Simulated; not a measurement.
Someone proposes this structure and relaxes it. SnH2, start shape: linear.

```xyz
3

Sn     0.0000     0.0000     0.0000
H      0.0000     0.0000     1.7405
H      0.0000     0.0000    -1.7405
```
Charge 0, spin multiplicity 1.

Question: Where does a relaxation with frozen-core CCSD(T)/def2-TZVP with def2 ECPs, restricted take it?

Answer: After 4 energy evaluations the energy has fallen by 2.99 kcal/mol and the intended bonds are there, in a shape that is linear. The end point (D∞h): saddle of order 2, 1839i, 278i cm⁻¹. The lowest imaginary mode moves mainly H2, H3. The symmetry of the start probably held the run here.
Pushed off the saddle, the structure relaxes by a further 69.6 kcal/mol and now the bonds are those of the previous point, in a shape that is bent, 91° (now against before: H–Sn 1.76 against 1.64 Å; sorted bond angles differing by up to 89°). The end point (C2v): minimum.

Final distances Sn1–H2 1.761 Å, Sn1–H3 1.761 Å; angles at Sn1 91°.

The log notes that the restricted HF determinant, a minimum among restricted ones, is lowered by spin polarisation, as is common in HF with low-lying triplets, stretched bonds or diradicals. Frozen orbitals beyond the core potentials: 4. At the first point: This linear structure has bending modes that are not degenerate, as happens for one component of a Π or Δ state; one real determinant describes such a state only in part, and the triplet of the same configuration is expected lower. At the first point: The multiplicity was held at 1; other spin states were not compared, and one may lie lower. Bonds are judged by distance (1.2 times the sum of covalent radii, 1.32 for bridging hydrogen, 1.5 where pieces are held stiffly; atoms across a flat four-ring of two O, N, S or halogen bridges, and doubly bridged s-block atoms, are not joined).
